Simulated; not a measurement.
Reactions of CH₈BNSi, SMILES `CBN[SiH3]`.

Gas-phase electronic energies from the program, PBE0-D4/def2-TZVP geometries. CCSD(T)/CBS adds triple-zeta CCSD(T) − MP2 to the extrapolated MP2 energy (def2 sets, frozen cores). This one scheme is used for every species. Functionals use def2-TZVPP. For Se outer-core shells are correlated without core-valence functions, which leaves a few kJ/mol of doubt a bond. Scalar relativity is left out up to krypton. Each species was taken in one conformer, which may not be the lowest.

| reaction | PBE-D4 (kJ/mol) | CCSD(T)/CBS(def2) (kJ/mol) |
| --- | --- | --- |
| `CBN[SiH3]` + `C=C(C)C(=O)O` → `CBN[SiH2]C` + `C=CC(=O)O` | -34 | -35 |
| `CBN[SiH3]` + `CC[SiH2]N` → `CB[SiH2]CC` + `NN[SiH3]` | 361 | 391 |
| `CBN[SiH3]` + `C[O][Zn][Cl]` → `[SiH3][O][Zn][Cl]` + `CBNC` | -93 | -105 |
| `CBN[SiH3]` → `CB(N)[SiH3]` | 36 | 55 |
| `CBN[SiH3]` + `C[SeH]` → `C[Se][SiH3]` + `CBN` | -33 | -23 |
| `CBN[SiH3]` → `B[SiH2]CN` | 297 | 309 |
| `CBN[SiH3]` + `N[SiH](N)N` → `CBN` + `N[SiH](N)N[SiH3]` | -20 | -18 |
| `CBN[SiH3]` + `O=CO` → `CBOC=O` + `N[SiH3]` | 32 | 24 |
| `CBN[SiH3]` + `NN` → `NN[SiH3]` + `CBN` | -8 | -1 |
| `CBN[SiH3]` + `N[SiH2][SiH2]Cl` → `CB[SiH2][SiH2]Cl` + `NN[SiH3]` | 338 | 369 |

Largest T1 diagnostic: 0.016, for `O=CO`.

Wall-clock times of runs on species here (5 to 16 atoms): PBE-D4/def2-TZVPP single point (23 runs), 0.65 to 5.5 s each; CCSD(T)/def2-TZVPP single point (21 runs), 2.1 s to 17 min each. They ran on 2 to 4 threads of various AMD EPYC, Arm Neoverse and Intel Xeon processors (where recorded). Some hosts were shared with other jobs. The program was a development build.
